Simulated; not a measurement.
Gas-phase electronic energies from the program, PBE0-D4/def2-TZVP geometries. CCSD(T)/CBS adds triple-zeta CCSD(T) − MP2 to the extrapolated MP2 energy (def2 sets, frozen cores). This one scheme is used for every species. Functionals use def2-TZVPP. For Se outer-core shells are correlated without core-valence functions, which leaves a few kJ/mol of doubt a bond. Scalar relativity is left out up to krypton. Each species was taken in one conformer, which may not be the lowest.

Reaction (ligand exchange at the Si–S bond): `C[SiH](S)S` + H₂Se → `C[SiH](S)[SeH]` + H₂S

```tsv
level	ΔE (eV)
ωB97X-V	0.02
SCS-MP2/def2-QZVPP	-0.02
```

(1) What does CCSD(T)/CBS give? (Estimate.)

Largest T1 diagnostic among the species: 0.011.

Results:

(1) The calculation gave: -0.03 eV. The listed levels differ from it by 0.05, 0.01 eV.

CCSD(T)/CBS has its own doubt, a few kJ/mol and more with outer-core shells, so smaller differences from it don't rank the levels.

Wall-clock times of runs on species here: CCSD(T)/def2-TZVPP single point (4 runs), 0.3 s to 8.5 min each. They ran on 2 to 4 threads of AMD EPYC 7R13 or Arm Neoverse V1 (where recorded). Some shared hosts; development build.
